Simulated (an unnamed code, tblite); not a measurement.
Removing and adding an electron: PTCDA (C₂₄H₈O₆). The state is a singlet with charge 0. Geometry: PBE-D4/def2-SVP. The unnamed code, gas phase; energy differences of separate SCF runs; the oxidised species was run as a doublet alone; the reduced species was run as a doublet alone.

Cartesian coordinates in Å:
```
O 5.113 0.901 -3.333
C 3.987 1.282 -3.107
O 3.503 2.374 -3.823
C 2.237 2.935 -3.684
O 1.952 3.886 -4.376
C 1.334 2.311 -2.689
C 0.051 2.829 -2.504
C -0.816 2.251 -1.565
C -0.436 1.144 -0.784
C -1.337 0.533 0.200
C -2.640 1.016 0.427
C -3.496 0.427 1.369
C -3.069 -0.671 2.117
C -1.762 -1.194 1.922
C -1.335 -2.312 2.688
C -0.052 -2.831 2.502
C 0.815 -2.252 1.564
C 0.436 -1.144 0.784
C 1.338 -0.532 -0.199
C 2.641 -1.014 -0.425
C 3.497 -0.425 -1.367
C 3.070 0.672 -2.116
C 1.762 1.194 -1.922
C 0.880 0.596 -0.960
C -0.880 -0.596 0.960
C -2.238 -2.936 3.683
O -1.953 -3.887 4.374
O -3.504 -2.374 3.822
C -3.987 -1.282 3.107
O -5.112 -0.900 3.334
H -0.258 3.694 -3.108
H -1.817 2.686 -1.449
H -3.011 1.878 -0.142
H -4.512 0.814 1.536
H 0.257 -3.697 3.105
H 1.816 -2.688 1.447
H 3.013 -1.876 0.145
H 4.513 -0.811 -1.533
```

The xTB rows come from tblite. Single mean-field runs in def2-TZVP are fitted with def2-universal-jkfit.

(1) Estimate orbital energies and vertical ionisation energies and electron affinities at: GFN1-xTB; GFN2-xTB; PBE-D4/def2-TZVP; PBE0-D4/def2-TZVP.

Answers

(1) 
```csv
level,−HOMO (eV),vertical IE (eV),−LUMO (eV),vertical EA (eV),HOMO–LUMO gap (eV),IE − EA (eV)
GFN1-xTB,12.38,14.21,10.95,9.16,1.43,5.04
GFN2-xTB,11.43,13.27,10.03,8.26,1.40,5.01
PBE-D4/def2-TZVP,6.18,7.94,4.71,3.09,1.47,4.85
PBE0-D4/def2-TZVP,6.90,8.09,4.21,3.10,2.69,4.99
```

Run but left out: HF/def2-TZVP (singlet: restricted singlet, unstable in another Hartree–Fock run and untested here).   Raw xTB energy differences between charge states are shifted by several eV; the methods need an empirical correction for them. Sets without diffuse functions give affinities that are too small.

Wall times with 38 atoms in the input: PBE-D4/def2-TZVP single point in the unnamed code (3 runs), 8.5 to 15 s each on one NVIDIA H100 GPU, with 2 threads; PBE0-D4/def2-TZVP single point in the unnamed code (3 runs), 8.5 to 17 s each on one NVIDIA H100 GPU, with 2 threads. They ran on 2 threads of AMD EPYC 7R13, plus one NVIDIA H100 GPU. The hosts and some GPUs were shared with other jobs. The unnamed code was a development build.
